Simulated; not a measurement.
SiEt2(OEt)2 (C8H20O2Si), relaxed as a singlet with RKS PBE-D4/def2-SVP, starting from the GFN2-xTB geometry. Force threshold 0.03 eV/Å.

Start:

```xyz
31

Si   -0.294   -0.012   -0.141
C    -0.645   -0.004   -2.014
C    -0.037    1.175   -2.767
H    -1.723   -0.015   -2.184
H    -0.258   -0.929   -2.445
H    -0.223    1.089   -3.837
H    -0.459    2.113   -2.419
H     1.036    1.206   -2.600
C    -1.535    1.057    0.858
C    -1.476    2.549    0.541
H    -1.335    0.919    1.924
H    -2.556    0.707    0.696
H    -2.140    3.114    1.193
H    -0.464    2.926    0.669
H    -1.774    2.731   -0.488
O     1.232    0.519   -0.021
C     2.073    0.554    1.105
C     3.460    1.015    0.680
H     1.655    1.244    1.848
H     2.120   -0.444    1.553
H     4.124    1.045    1.539
H     3.865    0.331   -0.062
H     3.401    2.007    0.239
O    -0.280   -1.526    0.480
C    -1.313   -2.475    0.524
C    -0.756   -3.805    1.012
H    -2.101   -2.122    1.200
H    -1.748   -2.590   -0.475
H    -1.546   -4.549    1.048
H     0.026   -4.145    0.339
H    -0.330   -3.686    2.004
```

```
step  energy (eV)  largest force component (eV/Å)  SCF passes
   1  -20564.8013                           1.849          20
   2  -20565.0419                           1.162          20
   3  -20565.0903                           0.256          20
   4  -20565.0935                           0.240          20
   5  -20565.0984                           0.033          19
   6  -20565.1004                           0.092          19
   7  -20565.1014                           0.047          19
   8  -20565.1021                           0.022          19
   9  -20565.1026                           0.032          19
  10  -20565.1029                           0.035          19
  11  -20565.1031                           0.022          20
```

Force components are those of the run's own axes.

End:

```xyz
31

Si   -0.2443   -0.0203   -0.2231
C    -0.6414   -0.0123   -2.0654
C    -0.1734    1.2336   -2.8341
H    -1.7366   -0.1674   -2.1904
H    -0.1610   -0.9248   -2.4839
H    -0.3670    1.1426   -3.9230
H    -0.6870    2.1532   -2.4853
H     0.9137    1.3972   -2.6925
C    -1.4103    1.0089    0.8543
C    -1.4352    2.5108    0.5324
H    -1.1008    0.8414    1.9104
H    -2.4335    0.5769    0.7799
H    -2.0655    3.0800    1.2470
H    -0.4164    2.9493    0.5635
H    -1.8381    2.7058   -0.4829
O     1.3290    0.5541   -0.1076
C     2.0661    0.6208    1.1081
C     3.5004    1.0192    0.8027
H     1.6038    1.3646    1.8023
H     2.0397   -0.3652    1.6280
H     4.0987    1.0865    1.7341
H     3.9751    0.2741    0.1329
H     3.5313    2.0041    0.2940
O    -0.1992   -1.5974    0.3800
C    -1.3058   -2.4762    0.4921
C    -0.8345   -3.8159    1.0355
H    -2.0863   -2.0472    1.1675
H    -1.7952   -2.6234   -0.5020
H    -1.6818   -4.5247    1.1328
H    -0.0772   -4.2620    0.3599
H    -0.3675   -3.6864    2.0326
```

By distances, no bond broke or formed. The bond that changes most is Si1–O16, from 1.62 to 1.68 Å (atoms count from 1).

The force fell under the threshold at step 8, but the optimiser went on. No frequencies were taken in this run, so the end may be a saddle point.

Hardware: 2 threads of AMD EPYC 7R13 on a shared host and a share (18 GiB) of an NVIDIA H100 80GB HBM3. Wall time 20 s, peak host memory 0.91 GiB.
